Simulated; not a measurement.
Reactions of `[OH][GeH2][SiH2][SiH3]`.

Computed with an electronic-structure code on PBE0-D4/def2-TZVP structures; ΔE is electronic, products minus reactants. CBS: MP2 limit from def2 TZ/QZ plus the TZ coupled-cluster correction, frozen cores. This one scheme is used for every species. Elements past krypton have def2 core potentials. For Ge, I, In, Se outer-core shells are correlated without core-valence functions, which leaves a few kJ/mol of doubt a bond. Scalar relativity is left out up to krypton. One conformer a species, not always the lowest.

(1) Order these by ΔE at CCSD(T)/CBS, lowest first. (Estimate.)
A. `[OH][GeH2][SiH2][SiH3]` + `[SiH3]P` → `[SiH3]P[SiH3]` + `[OH][GeH2][SiH3]`
B. `[OH][GeH2][SiH2][SiH3]` + `[OH][In]([SH])[Cl]` → `[SiH3][O][In]([SH])[Cl]` + `[OH][GeH2][SiH3]`
C. `[OH][GeH2][SiH2][SiH3]` + H₂ → `[OH][GeH3]` + disilane
D. `[OH][GeH2][SiH2][SiH3]` + `O[SiH2]O` → `O[SiH2][O][GeH2][OH]` + disilane
E. `[OH][GeH2][SiH2][SiH3]` + HI → `[OH][GeH2][I]` + disilane
F. `[OH][GeH2][SiH2][SiH3]` + `OBF` → `FBO[SiH2][SiH3]` + `[OH][GeH3]`
G. `[OH][GeH2][SiH2][SiH3]` + `B[Se][SiH2]C` → `B[Se][SiH2][SiH3]` + `C[SiH2][GeH2][OH]`

Largest T1 diagnostic: 0.015, for `[OH][In]([SH])[Cl]`.

Results:

(1) B (-22.1 kcal/mol), E (-17.8 kcal/mol), F (-14.0 kcal/mol), D (-9.6 kcal/mol), A (-4.7 kcal/mol), C (+0.1 kcal/mol), G (+2.4 kcal/mol).

Wall-clock times of runs on species here (2 to 12 atoms): PBE0-D4/def2-TZVP relaxation (18 runs), 0.15 s to 4 min each on 2 to 4 threads, plus one NVIDIA H100 GPU for 2 of the runs; PBE0-D4/def2-TZVP vibrational analysis (13 runs), 0.15 s to 5.6 min each on 2 to 4 threads. They ran on various AMD EPYC, Arm Neoverse and Intel Xeon processors (where recorded). Some hosts and some GPUs were shared, and the program was a development build.
